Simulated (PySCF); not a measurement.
Species: C4H4N2O (charge -1 and doublet state).
Structure used (GFN2-xTB), in Å, numbered top down from 1:
```
atom  x, y, z in Å
O1     2.7465    0.6022    0.3123
C2     1.9727   -0.3408   -0.0607
C3     0.5808   -0.2733   -0.0837
N4    -0.2990   -1.2332   -0.4658
C5    -1.5220   -0.6846   -0.3055
C6    -1.4605    0.5959    0.1667
N7    -0.1139    0.8686    0.3113
H8     2.4026   -1.3037   -0.4003
H9    -2.4111   -1.2493   -0.5429
H10   -2.2234    1.3153    0.4051
H11    0.3325    1.7054    0.6374
```

The hyperfine couplings belong to this conformer and change with its torsions.

As a line formula: `[O-][CH]C1=NC=CN1` [radical] (charge -1).

Computed, not measured: UKS B3LYP, pcH-1 on C H N O, non-relativistic, mean-field spin-orbit, GIAO in PySCF 2.14.0. Whether the extra electron is bound in the gas phase wasn't checked; a finite basis holds it in any case. The geometry wasn't refined by DFT: couplings that depend on bond lengths, twists or pyramidal angles can differ widely from those at the functional's own minimum, by a factor of two or more for some ions and for spin on atoms past the first row. No stability test was run, so a lower SCF solution isn't excluded.

Predict the first-order ENDOR lines of C3, C5, C2, C6, N4, N7, H8, H11, H10 and H9 under fast tumbling at B = 347.0 mT (X band).

For S = 1/2 in fast tumbling each set of equivalent nuclei gives two lines, ν± = |νn ± a/2| to first order, with νn = g_N μN B/h and μN/h = 7.62259 MHz/T.

```tsv
nuclei	isotope	g_N	νn (MHz)	a_iso (MHz)	lower line (MHz)	upper line (MHz)
C3	13C	1.4048	3.72	-21.93	7.25	14.68
C5	13C	1.4048	3.72	-16.18	4.38	11.81
C2	13C	1.4048	3.72	12.54	2.56	9.99
C6	13C	1.4048	3.72	9.59	1.08	8.51
N4	14N	0.4038	1.07	7.99	2.93	5.06
N7	14N	0.4038	1.07	6.83	2.34	4.48
H8	1H	5.5857	14.77	-25.67	1.94	27.61
H11	1H	5.5857	14.77	-13.25	8.15	21.40
H10	1H	5.5857	14.77	-11.89	8.83	20.72
H9	1H	5.5857	14.77	3.23	13.16	16.39
```

The rows for 13C, of low natural abundance, apply to labelled samples.

Which pairs are centred on the nuclear Larmor frequency, and which on half the coupling?

Centred on νn, since |a| < 2νn: H8, H11, H10 and H9. Centred on |a|/2 and split by 2νn: C3, C5, C2, C6, N4 and N7.

At what field would the lower line of H11 fall to zero frequency?

Where νn = |a|/2, that is B = 6.62 MHz/(5.5857 × 7.62259 MHz/T) = 156 mT, as far as first order holds there.

The PySCF run behind this (11 atoms in its input) took 34 s on one thread of Arm Neoverse V2, with a peak memory of 0.75 GiB. The host was shared, so the time is rough.
